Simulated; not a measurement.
Values are calculated unless marked as measured or tabulated.
Question: All-electron atom: Mc in [Rn] 5f13.5 6d10 7s2 7p3.5 (fractional occupations, a model configuration). Code: a radial shooting solver on a logarithmic mesh with Libxc functionals. Model: scalar-relativistic Kohn-Sham, PBE, spin-unpolarised, spherical densities, finite nucleus; Fermi nuclear charge, rms radius 6.1 fm (estimated from 0.836 A^(1/3) + 0.57 fm). Some entries of the table are withheld. Estimate them.

| orbital | occ. | eigenvalue (eV) | <r^2> (bohr^2) |
|---|---|---|---|
| 1s | 2 | -206860.6 | 0.0001275 |
| 2s | 2 | -42701.94 | 0.001846 |
| 2p | 6 | -31426.72 | 0.001988 |
| 3s | 2 | -11531.71 | 0.01210 |
| 3p | 6 | -8535.882 | 0.01490 |
| 3d | 10 | -6819.722 | 0.01282 |
| 4s | 2 | -3349.203 | 0.05397 |
| 4p | 6 | (1) | 0.06974 |
| 4d | 10 | -1729.110 | (2) |
| 4f | 14 | -1137.842 | (3) |
| 5s | 2 | -901.3457 | 0.2059 |
| 5p | 6 | -576.6996 | 0.2804 |
| 5d | 10 | (4) | 0.3563 |
| 6s | 2 | -181.0775 | 0.8193 |
| 5f | 13.5 | -117.9082 | (5) |
| 6p | 6 | -89.4619 | 1.276 |
| 6d | 10 | -24.0829 | 2.368 |
| 7s | 2 | -19.7089 | 4.570 |
| 7p | 3.5 | -4.7121 | 11.54 |

Answer: 
(1) 4p eigenvalue (eV): -2381.170
(2) 4d <r^2> (bohr^2): 0.07537
(3) 4f <r^2> (bohr^2): 0.06762
(4) 5d eigenvalue (eV): -336.3137
(5) 5f <r^2> (bohr^2): 0.4915

Cost: the calculation behind this took 0.2 s of wall time on one thread (processor not recorded).
